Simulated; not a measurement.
Reactions of `FC1OC1Br`.

Program: an electronic-structure code. Geometries: PBE0-D4/def2-TZVP. ΔE: electronic, gas phase. CBS: MP2 limit from def2 TZ/QZ plus the TZ coupled-cluster correction, frozen cores. This one scheme is used for every species, atoms too. For atomizations the MP2-based limit and the directly extrapolated one differ by several kJ/mol either way, and by 10 to 25 for some Ge, Se and Sn compounds, so smaller differences from it don't rank the levels. DFT in def2-TZVPP. Open shells (•) are unrestricted, without spin–orbit coupling. Spin–orbit coupling would lower the free atoms: a little for C, F, O; clearly for Br. For Br outer-core shells are correlated without core-valence functions, so the limit isn't a true one: a few kJ/mol of doubt a bond, and 10 to 20 or more in all where bonds break to atoms. Scalar relativity is left out up to krypton.

| reaction | CCSD(T)/CBS(def2) (kcal/mol) |
| --- | --- |
| `F[C@@H]1O[C@H]1Br` + CH₄ → `C[C@H]1O[C@@H]1Br` + H–F | -9.0 |
| `F[C@@H]1O[C@H]1Br` + H₂ → `FC1CO1` + HBr | -17.4 |
| `F[C@@H]1O[C@H]1Br` → Br• + 2 C• + F• + 2 H• + O• | 632.3 |
| `F[C@@H]1O[C@H]1Br` + H₂ → `BrC1CO1` + H–F | ? |
| `F[C@@H]1O[C@H]1Br` + H–F → `F[C@@H]1O[C@H]1F` + HBr | 2.7 |

(1) Fill in the missing values. (An estimate is asked.)

Largest T1 diagnostic: 0.013, for `F[C@@H]1O[C@H]1F`.

Answers

(1) The program gave: `F[C@@H]1O[C@H]1Br` + H₂ → `BrC1CO1` + H–F: -19.9 kcal/mol.

Wall times of runs on species here (2 to 10 atoms): PBE0-D4/def2-TZVPP single point (9 runs), 0.05 to 3.1 s each; PBE0-D4/def2-TZVP vibrational analysis (9 runs), 0.15 s to 1.9 min each. They ran on 2 to 4 threads of various AMD EPYC, Arm Neoverse and Intel Xeon processors (where recorded). Some hosts were shared with other jobs. The program was a development build.
